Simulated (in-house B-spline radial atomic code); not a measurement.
Inner levels of americium as electrons are removed. A shift is the extra binding of the orbital against the neutral atom ([Rn] 5f7 7s2). The density at the nucleus is averaged over the nuclear charge. Computed with a B-spline radial code for spherical atoms: Dirac-Hartree-Fock, average of the configuration, finite nuclei.

| ion | configuration | shift of 2p1/2 (eV) | shift of 3p3/2 (eV) | shift of 4f5/2 (eV) | radius of 2p1/2 (bohr) | radius of 3p3/2 (bohr) | radius of 4f5/2 (bohr) | Σ<r²> (bohr²) |
| --- | --- | --- | --- | --- | --- | --- | --- | --- |
| Am28+ | [Kr] 4d10 4f14 5s2 5p5 | 773.93 | 755.91 | 730.76 | 0.043386 | 0.1502 | 0.32239 | 7.4345 |
| Am29+ | [Kr] 4d10 4f14 5s2 5p4 | 821.86 | 800.93 | 773.41 | 0.043384 | 0.15018 | 0.32156 | 6.9261 |
| Am30+ | [Kr] 4d10 4f14 5s2 5p3 | ? | ? | ? | ? | ? | ? | ? |
| Am31+ | [Kr] 4d10 4f14 5s2 5p2 | 919.72 | 892.62 | 860.1 | 0.043381 | 0.15014 | 0.31987 | 5.9456 |
| Am32+ | [Kr] 4d10 4f14 5s2 5p1 | ? | ? | ? | ? | ? | ? | ? |
| Am33+ | [Kr] 4d10 4f14 5s2 | 1020.22 | 986.51 | 948.65 | 0.043377 | 0.1501 | 0.31815 | 5.0104 |
| Am34+ | [Kr] 4d10 4f14 5s1 | 1073.9 | 1036.85 | 995.96 | 0.043375 | 0.15007 | 0.31717 | 4.6145 |
| Am35+ | [Kr] 4d10 4f14 | 1128.22 | 1087.73 | 1043.71 | 0.043373 | 0.15004 | 0.3162 | 4.2269 |

Fill in the row of Am30+.

shift of 2p1/2 (eV): 870.46; shift of 3p3/2 (eV): 846.5; shift of 4f5/2 (eV): 816.52; radius of 2p1/2 (bohr): 0.043383; radius of 3p3/2 (bohr): 0.15016; radius of 4f5/2 (bohr): 0.32072; Σ<r²> (bohr²): 6.43.

Fill in the row of Am32+.

shift of 2p1/2 (eV): 969.64; shift of 3p3/2 (eV): 939.29; shift of 4f5/2 (eV): 904.15; radius of 2p1/2 (bohr): 0.043379; radius of 3p3/2 (bohr): 0.15012; radius of 4f5/2 (bohr): 0.31901; Σ<r²> (bohr²): 5.4725.

Cost: 9 timed runs behind this took 0.79 to 2.2 s of wall time each (median 1.1 s), on one thread (processor not recorded).
